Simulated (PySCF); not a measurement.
Structure elucidation problem

An unknown has the formula C4H3F5O. Its calculated NMR data are:

$^{1}$H NMR (500 MHz, computed): δ 3.99 (s, 3H).

$^{13}$C{$^{1}$H} NMR (computed): δ 165.0 (C), 129.8 (C), 121.2 (C), 59.5 (CH3).

[PySCF 2.14: PBE0/pcSseg-1 with gauge-including orbitals; GFN2-xTB structure; no relativistic terms; one computed conformer; rapidly exchanging positions averaged; gas phase]

Chemical shifts δ = σref − σ; $^{1}$H and $^{13}$C vs TMS, all at this level.

Question: Which of these isomers gave the spectra?
A. F[C@@H]1C[C@]1(F)OC(F)(F)F
B. FC(F)(F)[C@H]1OCC1(F)F
C. COC(=C(F)F)C(F)(F)F
D. FC(F)O/C=C\C(F)(F)F
E. F/C=C(/F)COC(F)(F)F
F. FC(F)=COCC(F)(F)F

Answer: C. 

The formula gives 1 degree of unsaturation (no ring in the answer). 4 carbon signals for 4 carbons: no two carbons are equivalent. Carbon types of the structure: 3 × C, 1 × CH3, which accounts for all hydrogens. δC 165.0: β carbon of an enol-ether or enamine type C=C. δC 129.8: CF3 carbon; 3 electronegative neighbours deshield it. δC 121.2: alkene carbon bearing oxygen; the olefinic region. δC 59.5: methyl carbon bonded to O; the inductive effect lowers its shielding. δH 3.99: hydrogen on a methyl carbon bonded to O; its carbon carries O, hence the downfield position.

The others: F/C=C(/F)COC(F)(F)F would give 2 signals for carbon-bound and other non-exchanging H, not 1; FC(F)O/C=C\C(F)(F)F would give 3 signals for carbon-bound and other non-exchanging H, not 1; F[C@@H]1C[C@]1(F)OC(F)(F)F would give 3 signals for carbon-bound and other non-exchanging H, not 1; FC(F)(F)[C@H]1OCC1(F)F would give 3 signals for carbon-bound and other non-exchanging H, not 1; FC(F)=COCC(F)(F)F would give 2 signals for carbon-bound and other non-exchanging H, not 1.

Splittings by $^{19}$F in the carbon and heteronuclear signals aren't shown, as no couplings were computed. Shifts are as computed. Against solution values, carbons near 30 ppm lie about +3 ppm off and those near 130 ppm about +5 ppm. Of 1309 compounds with measured shifts, 239 miss one by over three times the rms of a fit or turn the order of signals round; such compounds aren't used in these exercises.

Run times: 6 timed runs behind this (PBE0/pcSseg-1 NMR shielding; inputs of 13 atoms) needed 22 to 64 s of wall time each (median 49 s), on one thread of Arm Neoverse N1 or Intel Xeon 6975P-C (where recorded). Some hosts were shared, so the times are rough.
